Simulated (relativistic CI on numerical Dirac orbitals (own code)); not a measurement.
Sensitivity of the levels of Mt⁴⁷⁺ to α and to the nuclear radius

Method of calculation: Dirac-Coulomb-Breit CI, orbitals from a KLI potential per configuration, derivatives by finite differences, unscaled Slater integrals, QED left out (own radial code, finite nucleus).

Configurations in the expansion (outside the closed core [Kr] 4d10): 4f¹⁴5s², 4f¹⁴5s5p, 4f¹⁴5p², 4f¹⁴5s5d, 4f¹⁴5s5f, 4f¹⁴5d², 4f¹²5s²5p², 4f¹⁴5p5d. Levels of other configurations are missing.

With x = (α/α₀)² − 1 an excitation energy changes as ω = ω₀ + qx; K = 2q/ω₀ is the relative enhancement. Terms are leading LS components, so labels can repeat. The field-shift factor is F = δν/δ⟨r²⟩ for the transition from the lowest level.

Lowest level 4f¹⁴5s² ¹S0.

```tsv
Level	ω₀ (cm⁻¹)	q (cm⁻¹)	K	F (GHz/fm²)
4f¹⁴5s5p ³P°0	782032	219000	0.56	-19700
4f¹⁴5s5p ³P°1	843258	240400	0.57	-19800
4f¹⁴5p² ³P0	1760593	487900	0.554	-39600
4f¹⁴5s5p ³P°2	2646536	3.36e+06	2.54	-24800
4f¹⁴5s5p ¹P°1	2756405	3.325e+06	2.41	-24500
4f¹⁴5p² ³P1	3565805	3.588e+06	2.01	-44500
4f¹⁴5p² ¹D2	3578191	3.584e+06	2	-44000
4f¹⁴5s5d ³D1	3992016	3.439e+06	1.72	-24600
4f¹⁴5s5d ³D2	4023834	3.441e+06	1.71	-24800
4f¹⁴5s5d ³D3	4314280	3.79e+06	1.76	-24500
4f¹⁴5s5d ¹D2	4368582	3.776e+06	1.73	-24800
4f¹⁴5p5d ³F°2	4820205	3.694e+06	1.53	-44500
4f¹⁴5p5d ³D°1	4936196	3.666e+06	1.49	-44400
```

At this charge energies of transitions that change n are usually good to better than 1 %, and those within a shell (Δn = 0) to a few per cent.
